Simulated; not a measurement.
Nudged elastic band run: H6N3Y

The input (input.yaml):

```yaml
crystal:
  periodic: [false, false, false]
  atoms:
    - { symbol: "N", position_ang: [-1.697339, 0.910854, -1.023265] }
    - { symbol: "Y", position_ang: [-0.000104, -0.000403, 0.001334] }
    - { symbol: "N", position_ang: [0.520553, -2.082459, -0.392446] }
    - { symbol: "N", position_ang: [1.17699, 1.171401, 1.416468] }
    - { symbol: H, position_ang: [-2.310716, 0.476171, -1.694651] }
    - { symbol: H, position_ang: [-2.034375, 1.85582, -0.926485] }
    - { symbol: H, position_ang: [1.276861, -2.611252, 0.012869] }
    - { symbol: H, position_ang: [0.05506, -2.720009, -1.019181] }
    - { symbol: H, position_ang: [1.977928, 0.865664, 1.946517] }
    - { symbol: H, position_ang: [1.035133, 2.134202, 1.678841] }
basis:
  gaussian: { orbitals: def2-SVP }
hamiltonian:
  xc: hf
neb:
  order_check: false
  images: 5
  f_tol: 0.05
  max_iterations: 60
  initial_path: idpp
  spring: 0.5
  final_atoms:
    - { symbol: "N", position_ang: [-1.69756647, 0.91144281, -1.02387596] }
    - { symbol: "Y", position_ang: [0.00110627, 0.00054193, -0.00130302] }
    - { symbol: "N", position_ang: [0.52093329, -2.08215852, -0.39250655] }
    - { symbol: "N", position_ang: [1.17708689, 1.17093442, 1.41582982] }
    - { symbol: H, position_ang: [-2.31184526, 0.47702367, -1.69465853] }
    - { symbol: H, position_ang: [-2.03512115, 1.85610223, -0.92572473] }
    - { symbol: H, position_ang: [1.27719445, -2.61010503, 0.01408373] }
    - { symbol: H, position_ang: [0.05550185, -2.72113903, -1.01783421] }
    - { symbol: H, position_ang: [1.03538039, 2.13333169, 1.67973008] }
    - { symbol: H, position_ang: [1.97732076, 0.86401483, 1.94626038] }
```

Launched with:

```bash
$ dft run input.yaml --threads 1 --pin off --max-ram 2048MiB --backend cpu --events-out ev --progress --plain --runs-dir out
```

Output, in part (warnings, iteration lines, the closing report on the highest movable image, with atoms numbered from 0):

```
NEB end point (image 0): max|allowed force component| = 7.302e-4 eV/Å (the criterion of neb.relax_end_points is 1.000e-2)
NEB end point (image 6): max|allowed force component| = 1.623e-3 eV/Å (the criterion of neb.relax_end_points is 1.000e-2)
NEB iter   1: max|band force component| = 1.418e-1 eV/Å  barrier→ = 0.1653 eV  barrier← = 0.1653 eV  CI = image 3  Δτ_max = 0.0979 Å  (254 SCF iters)
NEB iter   2: max|band force component| = 2.240e-1 eV/Å  barrier→ = 0.1555 eV  barrier← = 0.1555 eV  CI = image 3  Δτ_max = 0.0486 Å  (160 SCF iters)
NEB iter   3: max|band force component| = 1.626e-1 eV/Å  barrier→ = 0.1527 eV  barrier← = 0.1527 eV  CI = image 3  Δτ_max = 0.0479 Å  (160 SCF iters)
NEB iter   4: max|band force component| = 1.479e-1 eV/Å  barrier→ = 0.1496 eV  barrier← = 0.1496 eV  CI = image 3  Δτ_max = 0.0263 Å  (166 SCF iters)
NEB iter   5: max|band force component| = 1.101e-1 eV/Å  barrier→ = 0.1483 eV  barrier← = 0.1483 eV  CI = image 3  Δτ_max = 0.0208 Å  (165 SCF iters)
NEB iter   6: max|band force component| = 7.129e-2 eV/Å  barrier→ = 0.1478 eV  barrier← = 0.1478 eV  CI = image 3  Δτ_max = 0.0228 Å  (142 SCF iters)
NEB iter   7: max|band force component| = 3.765e-2 eV/Å  barrier→ = 0.1475 eV  barrier← = 0.1475 eV  CI = image 3  Δτ_max = 0.0000 Å  (328 SCF iters)
Total energy: -5569.95317653 eV, -204.6920037875 hartree
Atom 0 at    -2.095969     0.484166    -0.283728 Å, force    -0.005329     0.008124     0.014824 eV/Å
Atom 1 at     0.006494    -0.003532     0.029649 Å, force     0.003503     0.008713    -0.009270 eV/Å
Atom 2 at     0.863691    -1.605656    -1.176513 Å, force     0.013456    -0.004750     0.009394 eV/Å
Atom 3 at     1.235281     1.120992     1.470951 Å, force     0.011124     0.028059    -0.028441 eV/Å
Atom 4 at    -2.732584     0.034077    -0.922502 Å, force    -0.003100     0.000314    -0.004019 eV/Å
Atom 5 at    -2.634510     1.203372     0.172377 Å, force    -0.000636    -0.004731    -0.003147 eV/Å
Atom 6 at     1.814855    -1.938135    -1.170144 Å, force    -0.005193    -0.002023    -0.002043 eV/Å
Atom 7 at     0.385419    -2.167913    -1.862815 Å, force     0.000187    -0.001894    -0.005080 eV/Å
Atom 8 at     1.384573     0.916037     2.445989 Å, force     0.002288    -0.007383     0.024775 eV/Å
Atom 9 at     1.772740     1.956581     1.296736 Å, force    -0.016300    -0.024429     0.003006 eV/Å
Dipole moment:    -0.023211    -0.030027    -0.006408 e Å
```

It converged. Another band between the same ends (5 images) ends at a top of the same energy, where a vibrational analysis finds 1 clearly imaginary mode.

Final band (atoms are numbered from 1 in the order of the input):

| image | path coordinate (Å) | energy (kJ/mol) | dihedral N1–Y2–N4–H9 (°) |
| --- | --- | --- | --- |
| 0 | 0.00 | 0.0 | -180 |
| 1 | 0.58 | 3.4 | 151 |
| 2 | 1.16 | 10.5 | 121 |
| 3 | 1.74 | 14.2 | 91 |
| 4 | 2.31 | 10.5 | 60 |
| 5 | 2.89 | 3.4 | 30 |
| 6 | 3.47 | 0.0 | 0 |

The run took 92 s on 1 thread of Arm Neoverse V2, on a shared host, peak memory 0.2 GiB.
